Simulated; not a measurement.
Consider the formal exchange of groups at a B–C bond: `COCBF` + `CC[Se]C=N` → `CC[Se]BF` + `COCC=N`.

Gas-phase electronic energies from the program, PBE0-D4/def2-TZVP geometries. CCSD(T)/CBS adds triple-zeta CCSD(T) − MP2 to the extrapolated MP2 energy (def2 sets, frozen cores). Functionals use def2-TZVPP. For Se outer-core shells are correlated without core-valence functions, which leaves a few kJ/mol of doubt a bond. Scalar relativity is left out up to krypton. One conformer a species, not always the lowest.

```csv
level,ΔE (kJ/mol)
r2SCAN-D4,-69.5
ωB97X-V,-75.2
B2PLYP,-71.4
PBE,-65.9
r2SCAN,-69.3
MP2/def2-TZVPP,-76.5
SCS-MP2/def2-TZVPP,-76.1
HF/CBS(def2),-80.0
```

(1) What does CCSD(T)/CBS give? (Best estimate.)

Largest T1 diagnostic among the species: 0.012.

## Answers

(1) The program gave: -78.1 kJ/mol. The listed levels differ from it by 8.6, 2.9, 6.7, 12.2, 8.8, 1.6, 2.0, -1.9 kJ/mol.

From PBE to PBE0 (25 % exact exchange), in def2-TZVPP and without D4, ΔE moves by −6.5 kJ/mol. In def2-TZVPP, CCSD(T) changes the Hartree–Fock value by +3.2 kJ/mol (the triples alone add +0.8 kJ/mol) and MP2 changes it by +4.2 kJ/mol.

CCSD(T)/CBS has its own doubt, a few kJ/mol and more with outer-core shells, so smaller differences from it don't rank the levels.

Wall-clock times of runs on species here (11 to 12 atoms): PBE0-D4/def2-TZVPP single point (4 runs), 2.2 to 3.6 s each; CCSD(T)/def2-TZVPP single point (4 runs), 2.2 to 5.1 min each. They ran on 4 threads of Arm Neoverse V1 or Arm Neoverse V2. The hosts were shared, so the times are rough. The program was a development build.
